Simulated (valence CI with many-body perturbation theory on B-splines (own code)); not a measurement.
# Questions on Ac LXXV

Computed by configuration interaction combined with many-body perturbation theory (CI+MBPT): five valence electrons over a frozen Dirac-Fock core [Ne], a basis of 11 s, 11 p, 10 d, 8 f, 5 g, 2 h functions for each j, with the one-electron correlation potential Σ1 (screened to all orders), the two-electron term Σ2, the three-electron term Σ3, Breit, model QED; selected single and double excitations, second order for the rest, scaled by the run's own slope (own B-spline code, finite nucleus).

The last digits are not significant, and no measured levels were compared; by estimate large intervals hold to a few tenths of a per cent, small ones and those within an open d or f shell to about a per cent. Among the levels kept, up to 3300 cm⁻¹ of a level comes from second order outside the variational space, and about a tenth of that is noise between levels of different J, which matters for small intervals.

Levels are named by their leading jj configuration (3d3/2^4 stands for four electrons in 3d with j = 3/2), which in mixed levels can hold well under half, so a name can repeat and another be missing.

Rates and lifetimes use the calculated energies. Strong lines usually hold to 10 to 20 %, long lifetimes can be off by a factor of two.

(1) What is the ground level?

(2) What is the ionisation energy?

(3) Name the longest-lived excited levels whose lifetime is computed, and their main decay.

(4) Among levels below 2664.0 eV, which E1 lines absorb most strongly from the ground level?

(5) How well does LS coupling describe the low levels?

## Answers

(1) (3s^2 3p1/2^2 3p3/2) J=3/2, composition 49 % 3s2 3p3 2P° + 27 % 3s2 3p3 2D° + 23 % 3s2 3p3 4S°, g = 1.324.

(2) 9445.1 eV; NIST lists 9440 ± 90 eV (theoretical).

(3) (3s^2 3p1/2 3p3/2 3d5/2) J=9/2 at 1353.0 eV lives 5.64 ns, mostly by E2 to (3s^2 3p1/2^2 3d5/2) J=5/2; (3s^2 3p1/2 3p3/2^2) J=1/2 at 892.7 eV lives 291 ps, mostly by M1 to (3s^2 3p1/2^2 3p3/2) J=3/2; (3s^2 3p1/2 3p3/2^2) J=5/2 at 872.9 eV lives 275 ps, mostly by E1 to (3s^2 3p1/2^2 3d3/2) J=3/2.

(4) to (3s^2 3p1/2 3p3/2 3d3/2) J=3/2 at 1.016 nm, f = 0.496; to (3s^2 3p1/2 3p3/2 3d3/2) J=5/2 at 1.033 nm, f = 0.359; to (3s^2 3p1/2 3p3/2 3d3/2) J=1/2 at 1.019 nm, f = 0.168.

(5) Among the lowest 20 levels the leading LS term, summed over configurations, holds 54 % on average. For single configurations the figures are 51 % in LS and 92 % in jj coupling. Terms mix most in the J = 3/2 level at 1152.7 eV, where the leading one holds 27 %.

Cost: the calculation behind this took 2.6 min (wall time) on one thread of Intel Xeon Platinum 8488C (Sapphire Rapids). The host was shared with other jobs, which can slow a run.
